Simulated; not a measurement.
Total energies of `C[CH2][AlH][CH3]`.

Cartesian coordinates in Å:
```
C 1.671 0.087 0.643
C 1.031 0.633 -0.632
Al -0.879 0.269 -0.893
C -1.942 -0.745 0.397
H 1.190 0.488 1.540
H 1.586 -1.002 0.704
H 2.735 0.331 0.713
H 1.169 1.721 -0.692
H 1.561 0.252 -1.517
H -1.587 0.823 -2.212
H -1.371 -1.071 1.270
H -2.374 -1.636 -0.073
H -2.791 -0.151 0.753
```

Charge 0, multiplicity 1. The structure was optimised at the PBE0-D4/def2-TZVP level. It is one conformer, not always the lowest. Basis def2-TZVPP.

RPA on PBE orbitals: Hartree–Fock energy of these orbitals -360.76935 Eh, correlation -1.09308 Eh (frozen core).

```json
{"functional": "LDA (SPW92)", "energy without D4 (Eh)": "-359.99092", "D4 term (kJ/mol)": "–"}
{"functional": "PBE", "energy without D4 (Eh)": "-361.89381", "D4 term (kJ/mol)": "-20.4"}
{"functional": "revPBE", "energy without D4 (Eh)": "-362.12081", "D4 term (kJ/mol)": "-63.8"}
{"functional": "BLYP", "energy without D4 (Eh)": "-362.13671", "D4 term (kJ/mol)": "-44.6"}
{"functional": "r2SCAN", "energy without D4 (Eh)": "-362.10598", "D4 term (kJ/mol)": "-5.3"}
{"functional": "B97M-V", "energy without D4 (Eh)": "-362.16226", "D4 term (kJ/mol)": "–"}
{"functional": "PBE0", "energy without D4 (Eh)": "-361.94463", "D4 term (kJ/mol)": "-17.3"}
{"functional": "B3LYP", "energy without D4 (Eh)": "-362.24954", "D4 term (kJ/mol)": "-32.6"}
{"functional": "r2SCANh", "energy without D4 (Eh)": "-362.10078", "D4 term (kJ/mol)": "-5.6"}
{"functional": "r2SCAN0", "energy without D4 (Eh)": "-362.09374", "D4 term (kJ/mol)": "-6.1"}
{"functional": "HSE06 (plane-wave form)", "energy without D4 (Eh)": "-361.93036", "D4 term (kJ/mol)": "-16.1"}
{"functional": "BHLYP", "energy without D4 (Eh)": "-362.13594", "D4 term (kJ/mol)": "-24.6"}
{"functional": "CAM-B3LYP", "energy without D4 (Eh)": "-362.14504", "D4 term (kJ/mol)": "-17.5"}
{"functional": "LC-ωPBE", "energy without D4 (Eh)": "-362.06060", "D4 term (kJ/mol)": "–"}
{"functional": "ωB97X-V", "energy without D4 (Eh)": "-362.13944", "D4 term (kJ/mol)": "–"}
{"functional": "ωB97M-V", "energy without D4 (Eh)": "-362.11349", "D4 term (kJ/mol)": "–"}
{"functional": "B2PLYP", "energy without D4 (Eh)": "-361.97498", "D4 term (kJ/mol)": "–"}
{"functional": "PBE-QIDH", "energy without D4 (Eh)": "-361.84146", "D4 term (kJ/mol)": "–"}
```

B3LYP takes the VWN-RPA correlation (the form of Gaussian; ORCA's B3LYP/G). HSE06 is the plane-wave form, built on full-range PBE exchange. The double hybrids freeze the cores in their second-order part.

LC-ωPBE has ω = 0.4 bohr⁻¹.

Wall-clock times of runs on this molecule (13 atoms): PBE0-D4/def2-TZVPP single point, 2 s; B97M-V/def2-TZVPP single point, 5.5 s; wB97X-V/def2-TZVPP single point, 5.5 s; wB97M-V/def2-TZVPP single point, 7.5 s; PBE0-D4/def2-TZVP relaxation, 31 s; PBE0-D4/def2-TZVP vibrational analysis, 2 min. They ran on 4 threads of Intel Xeon at 2.8 GHz. The hosts were shared, so the times are rough. The program was a development build.
